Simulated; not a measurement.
The numbers below are computed, except where a source is named.
Question: No XXXV, 68 electrons, occupied as [Xe] 4f14 (the NIST ground configuration). Code: a radial shooting solver on a logarithmic mesh with Libxc functionals. Model: scalar-relativistic Kohn-Sham, BLYP, spin-polarised, spherical densities, finite nucleus; Fermi nuclear charge, rms radius 5.9 fm (estimated from 0.836 A^(1/3) + 0.57 fm). Some entries of the table are withheld. Estimate them.

orbital,occ.,eigenvalue (eV),<1/r> (bohr^-1)
1s,2,(1),149.8
2s,2,-30298.12,35.40
2p,6,-24341.92,27.63
3s,2,-8673.478,12.90
3p,6,-7055.930,10.77
3d,10,-5875.283,9.851
4s,2,-3077.218,5.699
4p,6,-2545.825,(2)
4d,10,-2092.599,(3)
4f,14,(4),4.084
5s,2,-1429.209,2.824
5p,6,-1235.564,2.477
5d,0,-1054.327,2.236
6s,0,-832.6705,1.658

Answer: 
(1) 1s eigenvalue (eV): -151032.4
(2) 4p <1/r> (bohr^-1): 4.869
(3) 4d <1/r> (bohr^-1): 4.405
(4) 4f eigenvalue (eV): -1645.081

Cost: the run behind this took 0.34 s of wall time on one thread (processor not recorded).
